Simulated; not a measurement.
All-electron atom: neutral osmium in [Xe] 4f14 5d4 6s2 7s2 (not the ground configuration). Calculated with a radial shooting solver on a logarithmic mesh with Libxc functionals: Dirac Kohn-Sham, PBE, spin-unpolarised, spherical densities, finite nucleus; open shells fill j = l - 1/2 first; Fermi nuclear charge, rms radius 5.4126 fm.

Unscreened Slater integrals over Kohn-Sham orbitals (cm^-1). Large and small components are both included. Empty in this configuration: 5d5/2.

\begin{tabular}{lr}
integral & value \\ \hline
F0(7s1/2,7s1/2) & 29647 \\
F0(7s1/2,6s1/2) & 36908 \\
G0(7s1/2,6s1/2) & 1686.5 \\
F0(7s1/2,5d3/2) & 38287 \\
G2(7s1/2,5d3/2) & 1709.2 \\
F0(7s1/2,5p3/2) & 38836 \\
G1(7s1/2,5p3/2) & 898.41 \\
F0(7s1/2,5d5/2) & 38219 \\
G2(7s1/2,5d5/2) & 1774.7 \\
F0(6s1/2,6s1/2) & 77195 \\
F0(6s1/2,5d3/2) & 90222 \\
G2(6s1/2,5d3/2) & 22033 \\
F0(6s1/2,5p3/2) & 94873 \\
G1(6s1/2,5p3/2) & 8423.4 \\
F0(6s1/2,5d5/2) & 89621 \\
G2(6s1/2,5d5/2) & 23550 \\
F0(5d3/2,5d3/2) & 124340 \\
F2(5d3/2,5d3/2) & 64644 \\
F0(5d3/2,5p3/2) & 140640 \\
F2(5d3/2,5p3/2) & 70416 \\
G1(5d3/2,5p3/2) & 86030 \\
G3(5d3/2,5p3/2) & 53177 \\
F0(5d3/2,5d5/2) & 122440 \\
F2(5d3/2,5d5/2) & 63593 \\
G2(5d3/2,5d5/2) & 63523 \\
G4(5d3/2,5d5/2) & 42025 \\
F0(5p3/2,5p3/2) & 166470 \\
F2(5p3/2,5p3/2) & 89829 \\
F0(5p3/2,5d5/2) & 137810 \\
F2(5p3/2,5d5/2) & 68048 \\
G1(5p3/2,5d5/2) & 81818 \\
G3(5p3/2,5d5/2) & 50574 \\
F0(5d5/2,5d5/2) & 120640 \\
F2(5d5/2,5d5/2) & 62680 \\
F4(5d5/2,5d5/2) & 41447 \\
\end{tabular}

The calculation behind this needed 0.17 s of wall time on one thread (processor not recorded).
